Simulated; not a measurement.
Ligand-field states of trans-Mn(MeOH)2(malonaldehydate)2 (C8H14MnO6) at its r2SCAN-D4/def2-SVP geometry (relaxed as a sextet).

```xyz
29

Mn    0.148   -0.172    0.084
O    -1.237   -0.443    1.829
C    -2.339   -1.340    1.717
H    -1.547    0.439    2.078
H    -2.788   -1.537    2.705
H    -1.937   -2.274    1.305
H    -3.109   -0.955    1.026
O     1.139    0.501   -1.817
C     2.021    1.620   -1.804
H     0.452    0.625   -2.488
H     2.631    1.651   -2.723
H     2.677    1.485   -0.934
H     1.473    2.570   -1.689
O     0.276   -2.268    0.067
C     1.256   -2.964    0.452
C     2.479   -2.506    0.974
C     2.804   -1.149    1.156
O     2.084   -0.145    0.897
H     1.143   -4.069    0.368
H     3.226   -3.252    1.257
H     3.813   -0.941    1.580
O    -0.305    1.877    0.570
C    -1.193    2.608    0.054
C    -2.153    2.243   -0.910
C    -2.271    0.955   -1.470
O    -1.552   -0.054   -1.237
H    -1.234    3.667    0.402
H    -2.862    3.007   -1.239
H    -3.097    0.821   -2.209
```

CASSCF(5,5) on the Mn 3d shell in def2-SVP, averaged with equal weights over 1 sextet and 12 quartets and 9 doublets, then SC-NEVPT2; no spin–orbit coupling. The space holds no ligand orbitals and no second d shell, so covalent complexes are described poorly.

**Question.** Estimate the states' energies above the lowest.

**Answer.** 
```
     state  CASSCF (cm⁻¹)  NEVPT2 (cm⁻¹)
  sextet 1              0              0
 quartet 1          24798          20911
 quartet 2          26233          22412
 quartet 3          26445          22741
 quartet 4          29573          26444
 quartet 5          29775          26703
 quartet 6          30372          27558
 quartet 7          30836          28202
 quartet 8          31178          28651
 quartet 9          31246          28710
quartet 10          36388          31766
quartet 11          36668          32295
quartet 12          37608          32958
 doublet 1          35780          30542
 doublet 2          35803          30545
 doublet 3          36276          31181
 doublet 4          39370          35305
 doublet 5          39673          35620
 doublet 6          40218          35903
 doublet 7          40645          36732
 doublet 8          40800          36957
 doublet 9          41952          38164
```
The lowest NEVPT2 state is a sextet. It took 5.7 min on 2 threads of AMD EPYC 7R13 on a shared host and a share (18 GiB) of an NVIDIA H100 80GB HBM3, peak host memory 2.6 GiB.
